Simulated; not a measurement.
The numbers below are computed, except where a source is named.
The osmium ion Os4+, configuration [Xe] 4f14 5d2 6d2 (not the ground configuration). Level of theory: scalar-relativistic Kohn-Sham, BLYP, spin-polarised, spherical densities, finite nucleus; open shells are filled with parallel spins first (spin-orbit coupling, left out, can overturn this in heavy ions); Fermi nuclear charge, rms radius 5.4126 fm (a radial shooting solver on a logarithmic mesh with Libxc functionals).

Unscreened Slater integrals over Kohn-Sham orbitals (hartree). They are taken over the spin-up orbitals. Empty in this configuration: 6s.

| integral | value |
|---|---|
| F0(6d,6d) | 0.26814 |
| F2(6d,6d) | 0.14644 |
| F4(6d,6d) | 0.10148 |
| F0(6d,5d) | 0.33393 |
| F2(6d,5d) | 0.096735 |
| F4(6d,5d) | 0.047145 |
| G0(6d,5d) | 0.022391 |
| G2(6d,5d) | 0.030309 |
| G4(6d,5d) | 0.025757 |
| F0(6d,5p) | 0.34530 |
| F2(6d,5p) | 0.081307 |
| G1(6d,5p) | 0.043251 |
| G3(6d,5p) | 0.031699 |
| F0(6d,4f) | 0.36498 |
| F2(6d,4f) | 0.042683 |
| F4(6d,4f) | 0.018424 |
| G1(6d,4f) | 0.012143 |
| G3(6d,4f) | 0.012308 |
| G5(6d,4f) | 0.010114 |
| F0(6d,6s) | 0.30961 |
| G2(6d,6s) | 0.076825 |
| F0(5d,5d) | 0.62067 |
| F2(5d,5d) | 0.33132 |
| F4(5d,5d) | 0.22295 |
| F0(5d,5p) | 0.68932 |
| F2(5d,5p) | 0.35242 |
| G1(5d,5p) | 0.42708 |
| G3(5d,5p) | 0.26719 |
| F0(5d,4f) | 0.78685 |
| F2(5d,4f) | 0.19982 |
| F4(5d,4f) | 0.096327 |
| G1(5d,4f) | 0.071811 |
| G3(5d,4f) | 0.066454 |
| G5(5d,4f) | 0.052862 |
| F0(5d,6s) | 0.46935 |
| G2(5d,6s) | 0.10799 |
| F0(5p,5p) | 0.79552 |
| F2(5p,5p) | 0.43209 |
| F0(5p,4f) | 0.97124 |
| F2(5p,4f) | 0.31137 |
| G2(5p,4f) | 0.12806 |
| G4(5p,4f) | 0.10624 |
| F0(5p,6s) | 0.49253 |
| G1(5p,6s) | 0.046358 |
| F0(4f,4f) | 1.6569 |
| F2(4f,4f) | 0.81170 |
| F4(4f,4f) | 0.51436 |
| F6(4f,4f) | 0.37153 |
| F0(4f,6s) | 0.53286 |
| G3(4f,6s) | 0.021629 |
| F0(6s,6s) | 0.40695 |

Derived for the open shells (J is the average intra-shell exchange parameter used in DFT+U). 5d: Racah B = F2/49 - 5 F4/441 = 0.004234 hartree, C = 35 F4/441 = 0.01769 hartree, C/B = 4.18, F4/F2 = 0.673, J = (F2 + F4)/14 = 0.03959 hartree. 6d: Racah B = F2/49 - 5 F4/441 = 0.001838 hartree, C = 35 F4/441 = 0.008054 hartree, C/B = 4.38, F4/F2 = 0.693, J = (F2 + F4)/14 = 0.01771 hartree.

The calculation behind this needed 0.41 s on one thread (processor not recorded).
